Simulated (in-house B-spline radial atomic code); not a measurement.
Checks on a self-consistent run for Mt⁸⁺, [Xe] (4f5/2)6 (4f7/2)7 5d10 5f14 6s2 6p6 (6d5/2)1 (9g7/2)1. Method: Dirac-Hartree-Fock, average of the jj configuration, Fermi nucleus of rms radius 6.01962 fm. Calculated with a B-spline radial code for spherical atoms.

| orbital | q | ε (Eh) | <1/r> | <r²> | small-component weight |
| --- | --- | --- | --- | --- | --- |
| 1s1/2 | 2 | -6577.09949 | 173.577 | 0.000155096 | 0.19204 |
| 2s1/2 | 2 | -1331.76266 | 46.0067 | 0.00221314 | 0.047036 |
| 2p1/2 | 2 | -1293.15752 | 46.3701 | 0.00144691 | 0.047542 |
| 2p3/2 | 4 | -951.33310 | 27.8132 | 0.00259413 | 0.036643 |
| 3s1/2 | 2 | -362.32679 | 16.2378 | 0.0145445 | 0.016493 |
| 3p1/2 | 2 | -344.16819 | 16.2265 | 0.0127822 | 0.016538 |
| 3p3/2 | 4 | -261.38226 | 11.309 | 0.0187182 | 0.013343 |
| 3d3/2 | 4 | -233.58590 | 11.1845 | 0.0137844 | 0.013191 |
| 3d5/2 | 6 | -218.96314 | 10.4097 | 0.0152921 | 0.012501 |
| 4s1/2 | 2 | -107.82727 | 6.92699 | 0.0653348 | 0.0063712 |
| 4p1/2 | 2 | -99.10916 | 6.83963 | 0.0636714 | 0.0062915 |
| 4p3/2 | 4 | -75.37877 | 5.19979 | 0.0871552 | 0.0051267 |
| 4d3/2 | 4 | -61.87869 | 5.02561 | 0.0831282 | 0.0048842 |
| 4d5/2 | 6 | -57.79964 | 4.74581 | 0.0899897 | 0.0046169 |
| 4f5/2 | 6 | -40.19739 | 4.5246 | 0.0773867 | 0.0042534 |
| 4f7/2 | 7 | -39.00390 | 4.40145 | 0.0818105 | 0.004111 |
| 5s1/2 | 2 | -31.51922 | 3.17086 | 0.256941 | 0.0023325 |
| 5p1/2 | 2 | -27.60892 | 3.06577 | 0.268424 | 0.002228 |
| 5p3/2 | 4 | -20.96637 | 2.44382 | 0.362594 | 0.0017705 |
| 5d3/2 | 4 | -15.18111 | 2.23701 | 0.414464 | 0.0015325 |
| 5d5/2 | 6 | -14.18776 | 2.1245 | 0.448857 | 0.0014313 |
| 5f5/2 | 6 | -7.29565 | 1.76835 | 0.61667 | 0.0010369 |
| 5f7/2 | 8 | -7.08330 | 1.73998 | 0.646086 | 0.0010245 |
| 6s1/2 | 2 | -9.36274 | 1.42439 | 1.06651 | 0.00069863 |
| 6p1/2 | 2 | -7.83443 | 1.33791 | 1.19206 | 0.00063417 |
| 6p3/2 | 4 | -6.32863 | 1.07844 | 1.64592 | 0.00046282 |
| 6d5/2 | 1 | -4.41859 | 0.862299 | 2.45547 | 0.00031185 |
| 9g7/2 | 1 | -0.54475 | 0.153821 | 140.326 | 3.0728e-05 |

Electron-electron repulsion V_ee = 14622.7756 hartree.

Task: What total energy follows from the eigenvalues?

Result: The eigenvalues count the repulsion twice, so E = Σqε - V_ee = -29253.011 - 14622.776 = -43875.786 hartree; the run printed -43875.786.

Task: Does the Dirac virial theorem hold?

Result: For a point nucleus E = -2c²Σq·w, with w the small-component weight. Here Σq·w = 1.1646 and c = 137.0360, so the ratio E/(-2c²Σq·w) is 1.003138; the finite nucleus accounts for the departure from 1.

Task: What diamagnetic shielding (Lamb formula) and susceptibility (Langevin formula) do the radii give?

Result: σ = (α²/3)Σq<1/r> = 1094.72/(3·137.036²) = 19432 ppm, and χ = -0.79199×10⁻⁶·Σq<r²> = -136.5×10⁻⁶ cm³/mol with Σq<r²> = 172.41 bohr². Both are non-relativistic formulas without the paramagnetism of open shells; for so heavy an element the full relativistic shielding is larger by tens of per cent and can be twice as large.

Timing: the run behind this took 3 s of wall time on one thread (processor not recorded).
